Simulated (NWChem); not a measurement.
System: GaNH₅F; SMILES of its parts N.[F][GaH2]

The following NWChem deck was run.

```
start job
memory heap 200 mb stack 900 mb global 1100 mb
geometry units angstroms noautoz
  Ga    -0.435270     0.281155    -0.001052
  H     -0.857402     0.541431     1.500044
  H     -1.389065     0.292382    -1.261753
  F      1.245352     0.809645    -0.372249
  N      0.307338    -1.748574     0.039008
  H      1.288127    -1.552004    -0.167791
  H     -0.064708    -2.364306    -0.681948
  H      0.248146    -2.217761     0.941050
end
basis spherical
  Ga library 6-31g*
  H library 6-31g*
  F library 6-31g*
  N library 6-31g*
end
dft
  xc xwpbe 0.80 cpbe96 1.0 hfexch 1.00
  cam 0.2 cam_alpha 0.2 cam_beta 0.8
  iterations 150
end
tddft
  cis
  nroots 6
  notriplet
end
task tddft energy
```

Output (shortened):

```
             Northwest Computational Chemistry Package (NWChem) 7.3.0
             --------------------------------------------------------

 CS  symmetry detected

                             Geometry "geometry" -> ""
                             -------------------------

 Output coordinates in angstroms (scale by  1.889725989 to convert to a.u.)

  No.       Tag          Charge          X              Y              Z
 ---- ---------------- ---------- -------------- -------------- --------------
    1 Ga                  31.0000    -0.43489121     0.29106558     0.00000000
    2 H                    1.0000    -1.13899099     0.39311063     1.41175543
    3 H                    1.0000    -1.13899099     0.39311063    -1.41175543
    4 F                    9.0000     1.25765878     0.90494972     0.00000000
    5 N                    7.0000     0.38533062    -1.70896127     0.00000000
    6 H                    1.0000     1.37670363    -1.46292845     0.00000000
    7 H                    1.0000     0.18333130    -2.26407221    -0.82967996
    8 H                    1.0000     0.18333130    -2.26407221     0.82967996

 Effective nuclear repulsion energy (a.u.)     210.0164842910

      Symmetry information
      --------------------

 Group name             Cs
 Group number              2
 Group order               2
 No. of unique centers     6

  pbe96 is a nonlocal functional; adding pw91lda local functional.

                                 NWChem DFT Module
                                 -----------------

 Summary of "ao basis" -> "ao basis" (spherical)
 ------------------------------------------------------------------------------
       Tag                 Description            Shells   Functions and Types
 ---------------- ------------------------------  ------  ---------------------
 Ga                          6-31g*                 12       32   5s4p3d
 H                           6-31g*                  2        2   2s
 F                           6-31g*                  6       14   3s2p1d
 N                           6-31g*                  6       14   3s2p1d

      Symmetry analysis of basis
      --------------------------

        a'         48
        a"         22

            General Information
            -------------------
          SCF calculation type: DFT
          Wavefunction type:  closed shell.
          No. of atoms     :     8
          No. of electrons :    52
           Alpha electrons :    26
            Beta electrons :    26
          Charge           :     0
          Spin multiplicity:     1
          Use of symmetry is: off; symmetry adaption is: on
          Maximum number of iterations: 150
          AO basis - number of functions:    70
                     number of shells:    34
          Convergence on energy requested:  1.00D-06
          Convergence on density requested:  1.00D-05
          Convergence on gradient requested:  5.00D-04

              XC Information
              --------------
                     Hartree-Fock (Exact) Exchange  1.000
                     LC-wPBE(h)Exchange Functional  0.800
            Perdew 1991 LDA Correlation Functional  1.000 local
           PerdewBurkeErnz. Correlation Functional  1.000 non-local

           Range-Separation Parameters
           ---------------------------
           Alpha           :  0.20
           Beta            :  0.80
           Gamma           :  0.20
           Short-Range HF  :     F

             Grid Information
             ----------------
          Grid used for XC integration:  medium
          Radial quadrature: Mura-Knowles
          Angular quadrature: Lebedev.
          Tag              B.-S. Rad. Rad. Pts. Rad. Cut. Ang. Pts.
          ---              ---------- --------- --------- ---------
          Ga                  1.30      112           8.0       590
          H                   0.35       45          10.0       434
          F                   0.50       49           9.0       434
          N                   0.65       49           8.0       434
          Grid pruning is: on
          Number of quadrature shells:   435
          Spatial weights used:  Erf1

      Superposition of Atomic Density Guess
      -------------------------------------

 Sum of atomic energies:       -2079.10263128

      Non-variational initial energy
      ------------------------------

 Total energy =   -2079.770468
 1-e energy   =   -3317.452831
 2-e energy   =    1027.665879
 HOMO         =      -0.348353
 LUMO         =       0.040987

      Symmetry analysis of molecular orbitals - initial
      -------------------------------------------------

  Numbering of irreducible representations:

     1 a'          2 a"

  Orbital symmetries:

     1 a'          2 a'          3 a"          4 a'          5 a'
     6 a'          7 a'          8 a'          9 a"         10 a'
    11 a'         12 a'         13 a'         14 a"         15 a'
    16 a"         17 a'         18 a'         19 a'         20 a'
    21 a"         22 a"         23 a'         24 a'         25 a'
    26 a"         27 a'         28 a'         29 a'         30 a"
    31 a'         32 a'         33 a"         34 a'         35 a'
    36 a"

 !! scf_movecs_sym_adapt:    4 vectors were symmetry contaminated

  Symmetry fudging

 !! scf_movecs_sym_adapt:    2 vectors were symmetry contaminated

   convergence    iter        energy       DeltaE   RMS-Dens  Diis-err
 ---------------- ----- ----------------- --------- --------- ---------
 d= 0,ls=0.0,diis     1  -2081.7465245959 -2.29D+03  1.57D-02  6.90D-01

 !! scf_movecs_sym_adapt:    6 vectors were symmetry contaminated

  Symmetry fudging
 d= 0,ls=0.0,diis     2  -2081.7519438686 -5.42D-03  6.94D-03  9.81D-01
 d= 0,ls=0.0,diis     3  -2081.8272738828 -7.53D-02  9.92D-04  6.54D-03
 d= 0,ls=0.0,diis     4  -2081.8278146771 -5.41D-04  2.60D-04  2.36D-03
 d= 0,ls=0.0,diis     5  -2081.8279545774 -1.40D-04  8.51D-05  9.88D-05
  Resetting Diis
 d= 0,ls=0.0,diis     6  -2081.8279616838 -7.11D-06  2.41D-05  2.64D-06
 d= 0,ls=0.0,diis     7  -2081.8279620621 -3.78D-07  1.24D-05  8.63D-07
 d= 0,ls=0.0,diis     8  -2081.8279620817 -1.96D-08  5.32D-06  9.11D-07

[...]

                                NWChem TDDFT Module
                                -------------------

            General Information
            -------------------
           No. of orbitals :     140
            Alpha orbitals :      70
             Beta orbitals :      70
        Alpha frozen cores :       0
         Beta frozen cores :       0
     Alpha frozen virtuals :       0
      Beta frozen virtuals :       0
         Spin multiplicity :       1
    Number of AO functions :      70
        Use of symmetry is : off
      Symmetry adaption is : on
         Schwarz screening :  0.10D-07

              XC Information
              --------------
              Hartree-Fock (Exact) Exchange   1.00
              LC-wPBE(h)Exchange Functional   0.80
     Perdew 1991 LDA Correlation Functional   1.00 local
    PerdewBurkeErnz. Correlation Functional   1.00 non-local
           Alpha           :  0.20
           Beta            :  0.80
           Gamma           :  0.20

             TDDFT Information
             -----------------
          Calculation type : Tamm-Dancoff TDDFT
         Wavefunction type : Restricted singlets
          No. of electrons :      52
           Alpha electrons :      26
            Beta electrons :      26
              No. of roots :       6
          Max subspacesize :    5200
            Max iterations :     100
               Target root :       1
           Target symmetry : none
      Symmetry restriction : off
                 Algorithm : Optimal
        Davidson threshold :  0.10D-03

    6 smallest eigenvalue differences (eV)
--------------------------------------------------------
  No. Spin  Occ  Vir  Irrep   E(Occ)    E(Vir)   E(Diff)
--------------------------------------------------------
    1    1   26   27 a"       -0.347     0.069    11.334
    2    1   26   28 a"       -0.347     0.102    12.219
    3    1   25   27 a'       -0.390     0.069    12.504
    4    1   26   29 a"       -0.347     0.134    13.090
    5    1   24   27 a'       -0.412     0.069    13.097
    6    1   23   27 a"       -0.418     0.069    13.242
--------------------------------------------------------

  Entering Davidson iterations
  Restricted singlet excited states

  Iter   NTrls   NConv    DeltaV     DeltaE      Time
  ----  ------  ------  ---------  ---------  ---------
    1      6       0     0.97E-01   0.10+100        8.5
    2     12       0     0.35E-01   0.95E-02        8.4
    3     18       0     0.15E-01   0.27E-02        8.3
    4     24       0     0.14E-01   0.58E-03        8.7
    5     30       1     0.12E-01   0.33E-03        8.6
    6     35       1     0.87E-02   0.30E-03        8.2
    7     40       3     0.30E-01   0.12E-02        8.1
    8     43       3     0.22E-01   0.14E-02        7.2
    9     46       3     0.17E-01   0.87E-03        7.2
   10     49       3     0.91E-02   0.31E-03        7.4
   11     52       3     0.24E-02   0.65E-04        7.5
   12     55       4     0.73E-03   0.44E-05        7.4
   13     57       4     0.24E-03   0.60E-06        7.0
   14     59       6     0.96E-04   0.83E-07        9.0
  ----  ------  ------  ---------  ---------  ---------
  Convergence criterion met

  Ground state a'      -2081.827962081735 a.u.

  ----------------------------------------------------------------------------
  Root   1 singlet a"             0.252012987 a.u.                6.8576 eV
  ----------------------------------------------------------------------------
     Transition Moments    X  0.00000   Y -0.00000   Z  0.17542
     Dipole Oscillator Strength                    0.0051697917
     Electric Quadrupole                           0.0000001838
     Magnetic Dipole                               0.0000032845
     Total Oscillator Strength                     0.0051732600

     Occ.   26  a"  ---  Virt.   27  a'       0.95943
     Occ.   26  a"  ---  Virt.   28  a'       0.22499
     Occ.   26  a"  ---  Virt.   29  a'       0.11829
     Occ.   26  a"  ---  Virt.   34  a'      -0.07316
     Occ.   26  a"  ---  Virt.   35  a'      -0.06972
  ----------------------------------------------------------------------------
  Root   2 singlet a"             0.280665495 a.u.                7.6373 eV
  ----------------------------------------------------------------------------
     Transition Moments    X -0.00000   Y  0.00000   Z  0.11239
     Dipole Oscillator Strength                    0.0023635945
     Electric Quadrupole                           0.0000001407
     Magnetic Dipole                               0.0000040115
     Total Oscillator Strength                     0.0023677466

     Occ.   23  a"  ---  Virt.   28  a'      -0.12939
     Occ.   23  a"  ---  Virt.   29  a'      -0.06402
     Occ.   23  a"  ---  Virt.   34  a'      -0.05505
     Occ.   26  a"  ---  Virt.   27  a'      -0.21904
     Occ.   26  a"  ---  Virt.   28  a'       0.95330
     Occ.   26  a"  ---  Virt.   29  a'      -0.05287
     Occ.   26  a"  ---  Virt.   34  a'       0.05854
     Occ.   26  a"  ---  Virt.   37  a'       0.07958
  ----------------------------------------------------------------------------
  Root   3 singlet a'             0.306111389 a.u.                8.3297 eV
  ----------------------------------------------------------------------------
     Transition Moments    X -0.11329   Y  0.82410   Z -0.00000
     Dipole Oscillator Strength                    0.1412146685
     Electric Quadrupole                           0.0000001420
     Magnetic Dipole                               0.0000017142
     Total Oscillator Strength                     0.1412165246

     Occ.   21  a'  ---  Virt.   27  a'      -0.05146
     Occ.   22  a'  ---  Virt.   27  a'       0.14117
     Occ.   22  a'  ---  Virt.   29  a'      -0.11324
     Occ.   24  a'  ---  Virt.   28  a'       0.17950
     Occ.   24  a'  ---  Virt.   31  a'      -0.05084
     Occ.   24  a'  ---  Virt.   37  a'       0.05511
     Occ.   25  a'  ---  Virt.   27  a'       0.94023
     Occ.   25  a'  ---  Virt.   28  a'       0.12835
     Occ.   25  a'  ---  Virt.   35  a'      -0.05327
  ----------------------------------------------------------------------------
  Root   4 singlet a'             0.316439703 a.u.                8.6108 eV
  ----------------------------------------------------------------------------
     Transition Moments    X -0.49848   Y  0.42686   Z -0.00000
     Dipole Oscillator Strength                    0.0908596511
     Electric Quadrupole                           0.0000001673
     Magnetic Dipole                               0.0000021649
     Total Oscillator Strength                     0.0908619834

     Occ.   22  a'  ---  Virt.   27  a'       0.06924
     Occ.   22  a'  ---  Virt.   28  a'       0.07164
     Occ.   22  a'  ---  Virt.   34  a'       0.06633
     Occ.   24  a'  ---  Virt.   27  a'       0.18933
     Occ.   24  a'  ---  Virt.   28  a'      -0.24503
     Occ.   24  a'  ---  Virt.   29  a'      -0.05336
     Occ.   24  a'  ---  Virt.   34  a'      -0.06730
     Occ.   25  a'  ---  Virt.   27  a'       0.17948
     Occ.   25  a'  ---  Virt.   28  a'      -0.89637
     Occ.   25  a'  ---  Virt.   29  a'      -0.16473
     Occ.   25  a'  ---  Virt.   34  a'      -0.05303
     Occ.   25  a'  ---  Virt.   37  a'      -0.06183
  ----------------------------------------------------------------------------
  Root   5 singlet a"             0.318361936 a.u.                8.6631 eV
  ----------------------------------------------------------------------------
     Transition Moments    X -0.00000   Y  0.00000   Z  0.33686
     Dipole Oscillator Strength                    0.0240833588
     Electric Quadrupole                           0.0000004544
     Magnetic Dipole                               0.0000000380
     Total Oscillator Strength                     0.0240838511

     Occ.   23  a"  ---  Virt.   27  a'       0.26465
     Occ.   23  a"  ---  Virt.   28  a'       0.22013
     Occ.   25  a'  ---  Virt.   30  a"       0.05327
     Occ.   26  a"  ---  Virt.   27  a'       0.10365
     Occ.   26  a"  ---  Virt.   29  a'      -0.88735
     Occ.   26  a"  ---  Virt.   31  a'      -0.26188
     Occ.   26  a"  ---  Virt.   35  a'       0.05818
  ----------------------------------------------------------------------------
  Root   6 singlet a'             0.321239487 a.u.                8.7414 eV
  ----------------------------------------------------------------------------
     Transition Moments    X -0.03181   Y -0.57670   Z -0.00000
     Dipole Oscillator Strength                    0.0714430006
     Electric Quadrupole                           0.0000003047
     Magnetic Dipole                               0.0000013692
     Total Oscillator Strength                     0.0714446744

     Occ.   22  a'  ---  Virt.   27  a'       0.07813
     Occ.   24  a'  ---  Virt.   27  a'       0.92884
     Occ.   24  a'  ---  Virt.   28  a'       0.26506
     Occ.   24  a'  ---  Virt.   29  a'       0.13396
     Occ.   24  a'  ---  Virt.   33  a'      -0.06089
     Occ.   24  a'  ---  Virt.   35  a'      -0.08585
     Occ.   25  a'  ---  Virt.   28  a'       0.10823
     Occ.   25  a'  ---  Virt.   29  a'       0.05015
     Occ.   26  a"  ---  Virt.   30  a"      -0.06063

              Target root =      1
          Target symmetry = none
      Ground state energy =  -2081.827962081735
        Excitation energy =      0.252012986561
     Excited state energy =  -2081.575949095174

  stored tddft:energy   -2081.5759490951741
```

Level: LRC-wPBEh/6-31G* (spherical d), TDA. Coordinates come from a B3LYP/6-31G* (spherical d) optimisation.
